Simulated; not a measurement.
Reaction (formal exchange of groups at a B–C bond): `CB/C(F)=C\O` + `C=CC` → `C=C(C)BC` + `O/C=C\F`

Program: an electronic-structure code. Geometries: PBE0-D4/def2-TZVP. ΔE: electronic, gas phase. CBS: MP2 limit from def2 TZ/QZ plus the TZ coupled-cluster correction, frozen cores. Double bonds are as drawn, so ΔE can hold a change between cis and trans. One conformer a species, not always the lowest.

`CB/C(F)=C\O`:

```xyz
12

C     1.327    0.277   -1.651
B     0.433    0.515   -0.399
C    -0.360   -0.597    0.275
F    -0.292   -1.865   -0.231
C    -1.157   -0.496    1.355
O    -1.364    0.657    2.006
H     1.342   -0.751   -2.016
H     1.006    0.937   -2.466
H     2.356    0.588   -1.433
H     0.339    1.607    0.084
H    -1.667   -1.380    1.733
H    -1.961    0.508    2.742
```

`C=CC`:

Z-matrix (Å, degrees):
```
C
C 1 1.490
H 1 1.095 2 111.0
H 1 1.095 2 111.0 3 118.3
H 1 1.092 2 111.5 3 -120.8
C 2 1.325 1 125.1 3 120.8
H 2 1.088 1 116.2 3 -59.2
H 6 1.084 2 121.6 1 -180.0
H 6 1.086 2 121.4 1 0.0
```

`C=C(C)BC`:

Z-matrix (Å, degrees):
```
C
C 1 1.501
H 1 1.094 2 111.0
H 1 1.094 2 111.0 3 -118.0
H 1 1.093 2 112.1 3 121.0
B 2 1.551 1 121.6 3 59.2
C 2 1.340 1 121.0 3 -120.8
C 6 1.559 2 124.7 1 0.6
H 6 1.203 2 116.8 1 179.6
H 7 1.085 2 120.8 1 -180.0
H 7 1.089 2 122.5 1 0.1
H 8 1.099 6 108.1 2 114.2
H 8 1.092 6 115.9 2 -6.9
H 8 1.096 6 110.9 2 -131.8
```

`O/C=C\F`:

```xyz
7

O    -0.142    1.510   -0.112
C     0.476    0.320   -0.255
C    -0.018   -0.853    0.109
F    -1.243   -0.920    0.676
H    -1.002    1.364    0.298
H     1.455    0.387   -0.710
H     0.475   -1.807   -0.005
```

```tsv
level	ΔE (kcal/mol)
CCSD/def2-TZVPP	0.8
MP2/def2-QZVPP	0.2
```

(1) What does CCSD(T)/CBS give? (Best estimate.)

Largest T1 diagnostic among the species: 0.013.

Results:

(1) The calculation gave: +0.6 kcal/mol. The listed levels differ from it by 0.2, -0.4 kcal/mol.

The D4 term adds −0.8 kcal/mol with B3LYP and −0.4 kcal/mol with PBE0; it sums over pairs of atoms, weighted by their polarisabilities, and B3LYP, whose exchange is more repulsive, gets the larger term. From PBE to PBE0 (25 % exact exchange), in def2-TZVPP and without D4, ΔE moves by −1.0 kcal/mol.

B3LYP here is the variant with VWN-RPA as its local correlation; programs differ in this.

CCSD(T)/CBS has its own doubt, a few kJ/mol and more with outer-core shells, so smaller differences from it don't rank the levels.

Wall-clock times of runs on species here (7 to 14 atoms): PBE0-D4/def2-TZVPP single point (4 runs), 1.2 to 2.5 s each on 2 to 4 threads; MP2/def2-QZVPP single point (4 runs), 7.5 to 31 s each on 2 to 4 threads; PBE0-D4/def2-TZVP relaxation (4 runs), 17 to 55 s each on 2 to 4 threads; PBE0-D4/def2-TZVP vibrational analysis (2 runs), 38 to 61 s each on 2 threads; CCSD(T)/def2-TZVPP single point (4 runs), 11 s to 3.2 min each on 2 to 4 threads. They ran on Arm Neoverse V1 or Arm Neoverse V2 (where recorded). Some hosts were shared, so the times are rough. The program was a development build.
